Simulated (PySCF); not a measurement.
Spin-rotation constants: SMILES [H]/N=C1/CCCC[C@H]1C=O, C₇H₁₁NO

Geometry (Å), atoms numbered from 1 in this order:
```xyz
20

N     0.013   -0.990    2.361
C    -0.006   -0.648    1.155
C     1.125   -1.036    0.259
C     1.703    0.197   -0.441
C     0.614    0.909   -1.232
C    -0.522    1.338   -0.309
C    -1.109    0.157    0.472
C    -1.896   -0.794   -0.392
O    -1.970   -0.770   -1.588
H    -0.782   -0.707    2.929
H     1.885   -1.546    0.851
H     0.744   -1.728   -0.498
H     2.120    0.874    0.308
H     2.512   -0.111   -1.105
H     1.027    1.790   -1.727
H     0.222    0.244   -2.003
H    -1.317    1.803   -0.895
H    -0.149    2.076    0.407
H    -1.797    0.523    1.246
H    -2.421   -1.571    0.199
```

Computed with GIAO PBE0/pcSseg-1 magnetisability, rotational g tensor and spin-rotation constants, non-relativistic, gas phase in PySCF 2.14.0. Geometry: GFN2-xTB.

(1) Give the nuclear spin-rotation constants along the inertial axes (H = +C I·J) beside the isotropic shieldings.

## Answers

(1) Rotational constants 2.0121, 1.7231, 1.2339 GHz. A star marks the isotopologue with that one atom substituted, in its own axes.
| atom | isotope | Caa (kHz) | Cbb (kHz) | Ccc (kHz) | mean (kHz) | σ (ppm) |
| --- | --- | --- | --- | --- | --- | --- |
| N1 | 14N | 0.312 | 0.395 | 0.207 | 0.305 | -92.1 |
| H10 | 1H | -0.199 | 0.082 | 0.009 | -0.036 | 20.9 |
| H11 | 1H | 0.045 | -0.193 | -0.103 | -0.084 | 29.1 |
| H12 | 1H | -0.119 | -0.193 | -0.019 | -0.110 | 29.6 |
| H13 | 1H | -0.101 | -0.183 | -0.045 | -0.110 | 30.3 |
| H14 | 1H | -0.225 | -0.055 | -0.049 | -0.110 | 29.7 |
| H15 | 1H | -0.229 | 0.024 | -0.112 | -0.105 | 30.2 |
| H16 | 1H | -0.100 | -0.155 | -0.043 | -0.099 | 29.4 |
| H17 | 1H | 0.035 | -0.174 | -0.117 | -0.085 | 29.4 |
| H18 | 1H | -0.120 | -0.191 | -0.030 | -0.114 | 30.2 |
| H19 | 1H | -0.219 | -0.101 | -0.012 | -0.110 | 28.7 |
| H20 | 1H | -0.150 | 0.169 | -0.091 | -0.024 | 21.8 |
| C2 | 13C* | 0.874 | 0.621 | 0.437 | 0.644 | 9.9 |
| C3 | 13C* | 0.361 | 0.308 | 0.215 | 0.295 | 145.2 |
| C4 | 13C* | 0.313 | 0.296 | 0.196 | 0.269 | 155.0 |
| C5 | 13C* | 0.299 | 0.280 | 0.182 | 0.254 | 161.3 |
| C6 | 13C* | 0.332 | 0.280 | 0.193 | 0.268 | 155.8 |
| C7 | 13C* | 0.442 | 0.433 | 0.243 | 0.373 | 115.6 |
| C8 | 13C* | 0.771 | 0.915 | 0.441 | 0.709 | -18.6 |
| O9 | 17O* | -1.364 | -1.372 | -0.465 | -1.067 | -360.3 |

For the geometry as given, no vibrational averaging.

The PySCF run behind this (20 atoms in its input) took 35 s of wall time on one thread of Intel Xeon 6975P-C, with a peak memory of 1 GiB. The host was shared, so the time is rough.
